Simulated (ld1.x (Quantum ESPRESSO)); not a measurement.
## Building the PAW potential for Ir (PBE, non-relativistic).

```json
{
  "Element": "Ir",
  "Generator": "ld1.x (Quantum ESPRESSO) 7.5",
  "Type": "PAW",
  "Functional": "PBE",
  "Relativity": "non-relativistic",
  "Frozen core": "[Xe] 4f14",
  "Valence charge": "9",
  "Reference configuration": "5d7 6s2 6p0",
  "Partial waves": "6s (bound): rcut 2.05, rcutus 2.60 bohr; 6s channel at 0.25 Ry: rcut 2.05, rcutus 2.60 bohr; 6p (bound, empty): rcut 4.35, rcutus 4.60 bohr; 6p channel at 0.55 Ry: rcut 4.35, rcutus 4.60 bohr; 5d (bound): rcut 1.35, rcutus 1.85 bohr; 5d channel at 2.85 Ry: rcut 1.35, rcutus 1.85 bohr; 5f channel at 0.15 Ry: rcut 3.45, rcutus 4.25 bohr",
  "Local potential": "all-electron potential smoothed inside 4.25 bohr (lloc = -2)",
  "Core correction": "Bessel-smoothed model core inside 1.50 bohr",
  "Augmentation charge": "BESSEL, radius 1.40 bohr"
}
```

Results:

```json
{
  "Cutoffs needed": "35 Ry and 50 Ry (the cutoffs (Ry, on a coarse ladder) from which the occupation-weighted sum of valence levels, in a spherical-Bessel basis at the reference potential, stays within 10 and 1 mRy of its value at 400 Ry)",
  "Ghost test": "no extra level below or beside the all-electron valence levels (s, p, d, f tested) (spherical-Bessel basis up to 400 Ry, 20 bohr box)",
  "Largest excitation error": "-161 meV (all-electron minus pseudo) for 5d6 6s0 6p0, out of 7 test configurations",
  "Lowest eigenvalue of the overlap operator": "0.09 (s channel)"
}
```

Generation and tests took about 4.5 s on one core of a shared server CPU.
